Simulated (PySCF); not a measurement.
Molecule: `InChI=1S/C3H7BrOSi/c4-6-5-3-1-2-3/h3H,1-2,6H2`.

Bonds (- single, = double, # triple, : aromatic): Br1-Si2, Si2-O3, O3-C4, C4-C5, C5-C6, C6-C4. Si2 carries H7, H8; C4 carries H9; C5 carries H10, H11; C6 carries H12, H13. H10, H13 are cis to O3 on the ring; H11, H12 are trans to O3 on the ring.

Frames of a GFN2-xTB Langevin trajectory at 200 K; GIAO PBE0/pcSseg-1 shieldings in PySCF 2.14, gas phase, non-relativistic; equivalent atoms averaged within each frame.

Referencing at the same level of theory: HBr for ⁷⁹Br (σ = 2622.05 ppm); ²⁹Si (σ = 349.16 ppm), ¹³C (σ = 186.93 ppm), ¹H (σ = 31.72 ppm) against TMS; H2O for ¹⁷O (σ = 336.08 ppm). The references are static minima.

Q: How do the shifts (ppm) fluctuate along the trajectory?

A: 
```csv
time (fs),Br1,Si2,O3,C4,C5/C6,H7/H8,H9,H10/H13,H11/H12
optimised geometry,35,-18.4,64.6,50.7,8.0,5.64,3.69,1.06,0.48
250,42,-28.1,58.6,49.8,13.3,5.69,4.08,1.45,1.45
425,109,-18.6,78.2,57.0,10.6,6.03,4.65,0.97,1.32
625,57,-20.9,60.8,52.7,6.6,6.27,3.89,0.91,0.25
800,43,-30.9,63.8,50.8,14.4,4.93,4.70,1.97,0.78
1000,83,-22.7,62.8,55.7,7.2,5.64,4.93,0.73,1.01
mean of frames,67,-24.2,64.8,53.2,10.4,5.71,4.45,1.20,0.96
standard deviation,29,5.1,7.7,3.1,3.5,0.51,0.44,0.50,0.48
```

5 frames give an uncertainty of the mean of about the standard deviation over 2.2 at best, since frames this close in time may not be independent; classical motion lacks zero-point vibration, and the reference would need the same averaging.

Cost: 6 timed runs behind this (PBE0/pcSseg-1 NMR shielding; inputs of 13 atoms) took 17 to 25 s of wall time each (median 18 s), on one thread of Arm Neoverse V1 (where recorded). Some hosts were shared with other jobs, which can slow a run.
